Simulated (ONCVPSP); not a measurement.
Logarithmic derivatives: astatine (At), ONCV

astatine (At), optimised norm-conserving Vanderbilt (ONCV), made with ONCVPSP 4.0.1 (PBE, scalar-relativistic). Core [Xe] 4f14, reference 5d10 6s2 6p4.75 (charge +0.25). Waves: 6s: rc 1.80 bohr, ncon 3, nbas 6, qcut 3.3 1/bohr, 2 projectors, debl 1.4 Ha; 6p: rc 2.00 bohr, ncon 3, nbas 7, qcut 4 1/bohr, 2 projectors, debl 1.6 Ha; 5d: rc 1.35 bohr, ncon 4, nbas 9, qcut 14.1 1/bohr, 2 projectors, debl 2.8 Ha. Local part: polynomial inside 1.05 bohr (lpopt 5, dvloc0 6 Ha). Core correction: Teter function, fcfact 5.25, rcfact 1.3.

The phase is arctan(r·R′/R) of the radial function R(r), unwrapped; energies in Ha, scanned from -3 to 5 Ha. A pole is an energy at which the radial function vanishes at the test radius. The pseudo phase is shifted by a multiple of π to meet the all-electron one at the reference energy, and phase errors are pseudo minus all-electron; the curves can meet again beyond the range given. Levels narrower than the energy grid can be missing from the lists of poles. Where the grid stepped over a known ghost or core level, its pole and its step of π were put in at the level’s energy.

```json
{"channel": "s", "radius (bohr)": "1.83", "reference energy (Ha)": "-0.79", "poles, all-electron": "1.79", "poles, pseudo": "1.79", "unbroken range about the reference energy with phases within 0.05 rad": "below 4.1", "phase error 1 Ha above the reference energy (rad)": "+0.000"}
{"channel": "p", "radius (bohr)": "2.03", "reference energy (Ha)": "-0.31", "poles, all-electron": "2.18", "poles, pseudo": "-1.03, 2.17", "unbroken range about the reference energy with phases within 0.05 rad": "-1.0 to 4.1", "phase error 1 Ha above the reference energy (rad)": "+0.000"}
{"channel": "d", "radius (bohr)": "1.37", "reference energy (Ha)": "-1.53", "poles, all-electron": "0.33", "poles, pseudo": "0.33", "unbroken range about the reference energy with phases within 0.05 rad": "the whole range", "phase error 1 Ha above the reference energy (rad)": "+0.000"}
```

Note: ghosts flagged at negative energy: s at -179.0 eV, p at -28.0 eV; no localised positive-energy state flagged. A true bound ghost makes a file unfit for plane-wave use.

Phases in the d channel:

```csv
E (Ha),all-electron,pseudo
-2.98,0.240,0.239
-2.76,-0.044,-0.044
-2.54,-0.351,-0.351
-2.32,-0.629,-0.629
-2.10,-0.852,-0.852
-1.88,-1.018,-1.018
-1.66,-1.143,-1.143
-1.44,-1.237,-1.237
-1.22,-1.310,-1.310
-1.00,-1.368,-1.368
-0.78,-1.415,-1.415
-0.56,-1.456,-1.456
-0.34,-1.490,-1.490
-0.12,-1.520,-1.520
0.10,-1.546,-1.546
0.32,-1.570,-1.570
0.54,-1.592,-1.592
0.76,-1.613,-1.613
0.98,-1.633,-1.633
1.20,-1.652,-1.652
1.42,-1.671,-1.671
1.64,-1.689,-1.689
1.86,-1.708,-1.708
2.08,-1.727,-1.727
2.30,-1.747,-1.747
2.52,-1.768,-1.768
2.74,-1.790,-1.790
2.96,-1.814,-1.814
3.18,-1.840,-1.840
3.40,-1.869,-1.869
3.62,-1.902,-1.903
3.84,-1.940,-1.941
4.06,-1.985,-1.985
4.28,-2.038,-2.038
4.50,-2.101,-2.103
4.72,-2.180,-2.183
4.94,-2.279,-2.283
```

Timing: the ONCVPSP run behind this needed 4.5 s on one thread (processor not recorded).
